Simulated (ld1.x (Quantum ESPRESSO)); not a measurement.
# Logarithmic derivatives: Si, ultrasoft

- Element: Si
- Generator: ld1.x (Quantum ESPRESSO) 7.5
- Type: ultrasoft
- Functional: LDA (PZ)
- Relativity: scalar-relativistic
- Frozen core: [Ne]
- Valence charge: 4
- Reference configuration: 3s2 3p2
- Partial waves: 3s (bound): rcut 1.50, rcutus 1.85 bohr; 3s channel at 3.05 Ry: rcut 1.50, rcutus 1.85 bohr; 3p (bound): rcut 1.75, rcutus 2.40 bohr; 3p channel at 2.25 Ry: rcut 1.75, rcutus 2.40 bohr
- Local potential: all-electron potential smoothed inside 1.55 bohr (lloc = -2)
- Core correction: Bessel-smoothed model core inside 1.20 bohr
- Augmentation charge: PSQ, radius 1.65 bohr

The phase is arctan(r·u′/u) with u = r·R(r), unwrapped; energies in Ry, scanned from -3 to 5 Ry. A pole is an energy at which the radial function vanishes at the test radius. The pseudo phase is shifted by a multiple of π to meet the all-electron one at the reference energy, and phase errors are pseudo minus all-electron; the curves can meet again beyond the range given. Levels narrower than the energy grid can be missing from the lists of poles.

Task: For each channel, where are the poles, and over which energies does the pseudopotential scatter like the atom?

Result:

```csv
channel,radius (bohr),reference energy (Ry),"poles, all-electron","poles, pseudo",unbroken range about the reference energy with phases within 0.05 rad,phase error 1 Ry above the reference energy (rad)
s,2.60,-0.80,0.14,0.14,the whole range,-0.000
p,2.60,-0.31,0.99,0.97,below 3.2,-0.004
```

Phases in the p channel:

```csv
E (Ry),all-electron,pseudo
-3.00,1.319,1.310
-2.76,1.304,1.296
-2.52,1.287,1.278
-2.28,1.266,1.257
-2.04,1.239,1.231
-1.80,1.205,1.196
-1.56,1.159,1.150
-1.32,1.092,1.083
-1.08,0.986,0.978
-0.84,0.800,0.793
-0.60,0.422,0.418
-0.36,-0.273,-0.273
-0.12,-0.896,-0.898
0.12,-1.211,-1.214
0.36,-1.373,-1.377
0.60,-1.471,-1.475
0.84,-1.538,-1.542
1.08,-1.589,-1.592
1.32,-1.631,-1.633
1.56,-1.669,-1.671
1.80,-1.705,-1.706
2.04,-1.743,-1.743
2.28,-1.785,-1.785
2.52,-1.835,-1.836
2.76,-1.898,-1.904
3.00,-1.986,-2.006
3.24,-2.118,-2.185
3.48,-2.340,-2.559
3.72,-2.737,-3.310
3.96,-3.329,-3.983
4.20,-3.837,-4.296
4.44,-4.131,-4.450
4.68,-4.297,-4.540
4.92,-4.400,-4.599
```

Time and hardware: the run behind this needed 0.9 s (wall time) on one thread (processor not recorded).
